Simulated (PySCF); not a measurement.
Cl4F2Ga2, singlet, at a GFN2-xTB geometry (such geometries of metal compounds can be far from the true shape). Base run: PySCF with PBE/STO-3G.

PySCF was given this input:
```python
from pyscf import gto, scf, dft

mol = gto.M(
    atom='''
Ga    1.613427    0.001434    0.000811
Ga   -1.613427   -0.001434   -0.000811
F    -0.001106    1.246955   -0.004118
Cl    2.339497    0.008458    1.932763
Cl    2.341451   -0.004297   -1.930409
F     0.001106   -1.246955    0.004118
Cl   -2.341451    0.004297    1.930409
Cl   -2.339497   -0.008458   -1.932763
''',
    basis='sto-3g',
    charge=0,
    spin=0,
    verbose=4,
)

mf = dft.RKS(mol)
mf.xc = 'pbe'
mf.kernel()
```

Each row names what was changed in the base input (with any setting that the change needs).

```tsv
change	ΔE vs base (µEh)	grid points	electrons on the grid	outcome
base	0.0	145856	148.00005	converged
grids.atom_grid = (99, 590)	33.9	241056	148.00002	converged
grids.radi_method = gauss_chebyshev	-	-	-	not converged
grids.radi_method = delley	-	-	-	not converged
grids.prune = dft.gen_grid.sg1_prune	-	-	-	input refused
grids.prune = off	-	-	-	not converged
grids.level = 1	418	50696	147.99970	converged
grids.level = 2	-	-	-	not converged
grids.level = 4	33.5	233192	148.00002	converged
grids.radi_method = mura_knowles	-1.7	135488	148.00005	converged
grids.becke_scheme = stratmann	28.3	145856	148.00000	converged
```

- grids.prune = dft.gen_grid.sg1_prune: ended with `IndexError: index 31 is out of bounds for axis 0 with size 19`
